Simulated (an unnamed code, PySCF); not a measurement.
Spin gap between two states, R1 and P1; the higher of the two is an excited state, each structure at its B3LYP-D3(BJ)/def2-TZVP stationary point, reached from a drawn start (curvature not checked).
R1, SiH2 (SMILES [SiH2]) (charge 0, multiplicity 1, Z-matrix in Å and degrees):
```
Si
H 1 1.5232
H 1 1.5232 2 91.47
```
P1, SiH2 (SMILES [SiH2]) (charge 0, multiplicity 3):
```
atom    x (Å)   y (Å)    z (Å)
----  -------  ------  -------
Si     0.0000  0.0000  -0.5065
H      1.2756  0.0000   0.2532
H     -1.2756  0.0000   0.2532
```

P less R. No zero-point or thermal terms; singlets are restricted closed shells; open shells are unrestricted.

Cores are frozen in the correlated methods. CBS: X⁻³ extrapolation of the correlation energy, Hartree–Fock from the larger set.

Run with the unnamed code; PySCF for the D3/D4 terms. No computed number here is a measurement.

PBE/def2-TZVPP gives 0.700 eV for the spin gap.

### Question
How do the other levels lie against it? Give each less PBE: PBE-D3(BJ)/def2-TZVPP, r2SCAN/def2-TZVPP, B3LYP/def2-TZVPP, wB97M-V/def2-TZVPP, B2PLYP/def2-TZVPP, MP2/CBS(cc-pV(T+d)Z, cc-pV(Q+d)Z), CCSD(T)/CBS(cc-pV(T+d)Z, cc-pV(Q+d)Z).

### Answer
PBE-D3(BJ)/def2-TZVPP 0.000; r2SCAN/def2-TZVPP -0.233; B3LYP/def2-TZVPP 0.188; wB97M-V/def2-TZVPP 0.348; B2PLYP/def2-TZVPP 0.161; MP2/CBS(cc-pV(T+d)Z, cc-pV(Q+d)Z) 0.066; CCSD(T)/CBS(cc-pV(T+d)Z, cc-pV(Q+d)Z) 0.188 eV. 5 of 7 lie above PBE, PBE-D3(BJ) equals it to the digits shown and r2SCAN lies below; the widest gap is to wB97M-V/def2-TZVPP.
